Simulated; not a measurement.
## Relative stability

The two ends of one reaction step of CH7AlN2, closed shell (PBE0-D4/def2-TZVP).

A:

| atom | x (Å) | y (Å) | z (Å) |
| --- | --- | --- | --- |
| Al1 | -0.0965 | -0.7395 | 0.9759 |
| N2 | 1.6825 | -1.1287 | 0.1296 |
| N3 | -0.4949 | 0.4298 | -0.1579 |
| C4 | -1.4439 | 1.3807 | -0.6153 |
| H5 | 1.4406 | -0.4074 | -0.5725 |
| H6 | -0.3040 | -1.6561 | 2.2510 |
| H7 | 2.5317 | -0.8721 | 0.6203 |
| H8 | 1.8315 | -2.0240 | -0.3219 |
| H9 | -1.7607 | 1.1705 | -1.6493 |
| H10 | -2.3680 | 1.4500 | -0.0202 |
| H11 | -1.0186 | 2.3968 | -0.6396 |

B:

Al1  (0.374, -0.646, 0.698)
N2  (1.893, -1.532, 0.494)
N3  (-0.200, 0.454, -0.565)
C4  (-1.413, 1.242, -0.542)
H5  (0.324, 0.595, -1.416)
H6  (-0.485, -0.831, 2.012)
H7  (2.260, -2.168, 1.182)
H8  (2.513, -1.486, -0.298)
H9  (-2.097, 0.987, -1.360)
H10  (-1.953, 1.065, 0.392)
H11  (-1.216, 2.320, -0.598)
(Å)

Program: an electronic-structure code. Basis: def2-TZVPP. Cores are frozen in the correlated methods. B3LYP uses VWN-RPA correlation.

Task: Which structure is lower at CCSD(T), and by how much? (To be estimated.)

Result: The calculation gives: B, by 53.12 kcal/mol (electronic energy, against the other). By their contacts, A is CH₇AlN₂ ([CH3][N][AlH][NH3]) and B is CH₇AlN₂ ([CH3][NH][AlH][NH2]).

All methods give the same order:

```csv
method,E(B) − E(A) (kcal/mol)
SPW92,-46.25
PBE-D4,-47.43
BLYP-D4,-48.69
r2SCAN-D4,-51.54
B97M-V,-52.61
PBE0-D4,-52.37
B3LYP-D4,-52.72
r2SCAN0-D4,-54.80
BHLYP-D4,-57.91
CAM-B3LYP-D4,-55.47
wB97X-V,-56.03
wB97M-V,-54.39
B2PLYP,-52.41
PBE-QIDH,-54.22
RPA on PBE,-52.22
HF,-64.40
MP2,-52.21
CCSD,-55.79
CCSD(T),-53.12
```

T1 diagnostic: at most 0.017.

Labels in which every atom is bracketed show which atoms are joined, not bond orders.

For scale, one of the runs: CCSD(T)/def2-TZVPP, 233 basis functions, launched by `dft run in.yaml --threads 4 --pin off --events-out ev --progress --plain --max-ram 9574MiB`. Hardware: 4 CPU threads of an Arm Neoverse V1, shared host. Wall time 62 s; peak host memory 4.1 GiB.
